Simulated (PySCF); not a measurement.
oxalic acid anion (C2H2O4), SMILES O=C(O)C(=O)O (connectivity only; charge and spin as stated), charge -1, multiplicity 2. Atoms are numbered in the order given.

```xyz
8

O     -0.9933    -1.5156     0.0000
C      0.1520    -0.6989     0.0000
O      1.2776    -1.2571     0.0000
C     -0.1520     0.6989     0.0000
O      0.9933     1.5156     0.0000
O     -1.2776     1.2571     0.0000
H     -0.6005    -2.4020     0.0000
H      0.6005     2.4020     0.0000
```
Charge -1, spin multiplicity 2.

Coordinates come from a TPSSh-D3(BJ)/def2-SVPD optimisation. The multiplicity is an assumed one; other spin states were not compared. The values are those of a single conformer.

The numbers are results of PBE0/pcH-1 (PySCF), not measurements.

Unrestricted Kohn–Sham, ⟨S²⟩ = 0.754. Hyperfine tensors hold the contact and dipolar terms, without spin-orbit corrections.

**Question.** Estimate the hyperfine couplings. (Estimate from the structure and the level; the computed values follow.)

**Answer.** 
```csv
nucleus,A(iso) (MHz),A(iso) (G),dipolar principal values (MHz)
17O no. 1,-2.7,-1.0,"-18.3, 8.3, 10.0"
13C no. 2,-1.8,-0.6,"-25.9, -22.2, 48.1"
17O no. 3,-21.2,-7.6,"-79.8, 39.1, 40.7"
13C no. 4,-1.8,-0.6,"-25.9, -22.2, 48.1"
17O no. 5,-2.7,-1.0,"-18.3, 8.3, 10.0"
17O no. 6,-21.2,-7.6,"-79.8, 39.1, 40.7"
1H no. 7,-4.2,-1.5,"-4.5, -2.6, 7.1"
1H no. 8,-4.2,-1.5,"-4.5, -2.6, 7.1"
```

**Question.** And the g tensor (effective nuclear charges for spin-orbit coupling, GIAO)? (An estimate is asked for; the answer gives what the named calculation found.)

**Answer.** principal values 2.0021, 2.0050, 2.0066; isotropic 2.0046.
